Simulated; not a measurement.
The numbers below are computed, except where a source is named.
Question: Ionisation of neutral dubnium, [Rn] 5f14 6d3 7s2, to Db+, [Rn] 5f14 6d2 7s2, under several functionals. Dirac Kohn-Sham, spin-unpolarised, spherical densities, finite nucleus; open shells fill j = l - 1/2 first; a radial shooting solver on a logarithmic mesh with Libxc functionals. Known Delta-SCF values: B86b exchange with PBE correlation 7.071 eV; AM05 7.068 eV; revPBE 6.986 eV. What does BLYP give, and what is its highest occupied eigenvalue?

Answer: 6.937 eV by Delta-SCF; the 6d3/2 eigenvalue is -3.092 eV. NIST: 6.8 eV (theoretical).

Beside tabulated values, note that spin-unpolarised runs miss the spin-polarisation part of the exchange energy of open shells.

Cost: 12 timed runs behind this needed 0.27 to 0.29 s of wall time each (median 0.29 s), on one thread (processor not recorded).
